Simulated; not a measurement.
Reactions of C$_{2}$H$_{4}$Cl$_{2}$, SMILES `CC(Cl)Cl`.

Gas-phase electronic energies from the program, PBE0-D4/def2-TZVP geometries. CBS: MP2 limit from def2 TZ/QZ plus the TZ coupled-cluster correction, frozen cores. This one scheme is used for every species. DFT in def2-TZVPP. For Se, Ti outer-core shells are correlated without core-valence functions, which leaves a few kJ/mol of doubt a bond. Scalar relativity is left out up to krypton. One conformer a species, not always the lowest.

| reaction | CCSD(T)/CBS(def2) (kJ/mol) |
| --- | --- |
| `CC(Cl)Cl` + H–F → `FC(Cl)Cl` + CH₄ | 53 |
| `CC(Cl)Cl` + `OB(O)F` → `COB(O)F` + `ClCCl` | 74 |
| `CC(Cl)Cl` + `[OH][Ti]([F])([Cl])[SeH]` → `C[O][Ti]([F])([Cl])[SeH]` + `ClCCl` | 51 |
| `CC(Cl)Cl` + `C=C` → `C=CC(C)Cl` + HCl | ? |

Q: Fill in the missing values. (An estimate is asked.)

A: Computed: `CC(Cl)Cl` + `C=C` → `C=CC(C)Cl` + HCl: -42.6 kJ/mol.

Largest T1 diagnostic: 0.023, for `[OH][Ti]([F])([Cl])[SeH]`.

Wall-clock times of runs on species here: PBE0-D4/def2-TZVP vibrational analysis (10 runs), 1.2 s to 2.8 min each. They ran on 2 to 4 threads of various AMD EPYC and Arm Neoverse processors (where recorded). Some shared hosts; development build.
